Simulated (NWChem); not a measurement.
Species: CH₅AlCl₂O; SMILES of its parts O.[Cl][Al]([Cl])[CH3]

Computed with NWChem. Pople sets run with spherical d functions. All runs use the structure optimised with PBE0/def2-SVP. Gas phase, vertical. One conformer.

PBE/6-31+G*, full TDDFT puts singlet state 1 at 5.37 eV with oscillator strength 0.052.

### Question
Give the wavelength, the transition dipole and the radiative lifetime of that state in vacuum.

### Answer

1. λ = 1239.84/5.37 = 231 nm, or 43310 cm⁻¹.
2. f = (2/3) ΔE μ² in atomic units, so μ = √(1.5 f/ΔE) = 0.63 a.u. = 1.60 D.
3. τ = 1.499 s cm⁻² / (f ν²) = 15 ns, for a non-degenerate state that emits at the vertical energy.
